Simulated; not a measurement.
Reactions of C2H9FSi2 (`C[SiH2]C[SiH2]F`).

Computed with an electronic-structure code on PBE0-D4/def2-TZVP structures; ΔE is electronic, products minus reactants. CCSD(T)/CBS is the MP2 limit (def2-TZVPP, def2-QZVPP) plus CCSD(T) − MP2 in def2-TZVPP, frozen cores. This one scheme is used for every species. One conformer a species, not always the lowest.

```
                                                                           reaction  MP2/CBS(def2) (kJ/mol)  CCSD(T)/CBS(def2) (kJ/mol)
`C[SiH2]C[SiH2]F` + `O[SiH](O)S[SiH2]Cl` → `C[SiH2]C[SiH2]O` + `O[SiH](F)S[SiH2]Cl`                       7                           7
                                  `C[SiH2]C[SiH2]F` + H₂S → `F[SiH2]CS` + `C[SiH3]`                      68                          67
                      `C[SiH2]C[SiH2]F` + `CC(=O)O` → `C[SiH2]OC(C)=O` + `C[SiH2]F`                     -83                         -82
              `C[SiH2]C[SiH2]F` + `N[PH][AlH2]` → `C[SiH2]N[PH][AlH2]` + `C[SiH2]F`                     -55                         -53
          `C[SiH2]C[SiH2]F` + `CC(Cl)[SiH2]N` → `C[SiH2]C[SiH2]Cl` + `CC(F)[SiH2]N`                      84                          77
                                              `C[SiH2]C[SiH2]F` → `F[SiH2]CC[SiH3]`                      75                          72
        `C[SiH2]C[SiH2]F` + `NC(=O)[SiH2]Cl` → `NC(=O)[SiH2]F` + `C[SiH2]C[SiH2]Cl`                       3                           3
            `C[SiH2]C[SiH2]F` + `N[Si](O)(O)F` → `O[Si](O)(F)N[SiH2]F` + `C[SiH2]C`                     -64                         -64
                          `C[SiH2]C[SiH2]F` + `CCCCN` → `CCCCNC` + `F[SiH2]C[SiH3]`                      75                          72
                            `C[SiH2]C[SiH2]F` + `NCF` → `C[SiH2]C(N)F` + `C[SiH2]F`                      32                          30
```

Largest T1 diagnostic: 0.015, for `NC(=O)[SiH2]F`.

Wall times of runs on species here (3 to 19 atoms): PBE0-D4/def2-TZVPP single point (26 runs), 0.25 to 15 s each on 2 to 4 threads, plus one NVIDIA H100 GPU for 6 of the runs; PBE0-D4/def2-TZVP vibrational analysis (13 runs), 2.9 s to 4.6 min each on 2 to 4 threads, plus one NVIDIA H100 GPU for one of the runs. They ran on various AMD EPYC, Arm Neoverse and Intel Xeon processors (where recorded). Some hosts and some GPUs were shared, so the times are rough. The program was a development build.
